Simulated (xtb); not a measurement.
CH3Te, charge +1, singlet, at a GFN2-xTB geometry (a state made from the parent by changing its charge). Base run: GFN2-xTB in xtb.

Geometry (Å):
```xyz
5

C     -1.7859    -0.1135     0.0312
Te     0.3297     0.0168    -0.0043
H     -2.1615    -0.8475    -0.6994
H     -2.1693    -0.2414     1.0560
H     -2.0971     0.8953    -0.3185
```
Charge +1, spin multiplicity 1.
All else is at xtb's defaults.
Base energy -6.19744 Eh.

The base run was repeated with changes; each row names its change, and settings that it needs were set with it.

```tsv
change	ΔE vs base (mEh)	HOMO-LUMO gap (eV)	G_solv (kcal/mol)	SCF cycles
base	0.000	0.46	-	14
alpb = hexane	-58.673	0.45	-37.04	14
gbsa = methanol	-95.131	0.03	-66.30	20
acc = 1000	0.002	0.46	-	10
alpb = toluene	-68.411	0.02	-47.75	23
alpb = methanol	-94.190	0.03	-65.70	19
alpb = dmso	-90.756	0.03	-63.76	20
```

ALPB and GBSA are two models with their own fitted parameters for each solvent, which aren't always the measured dielectric constant.
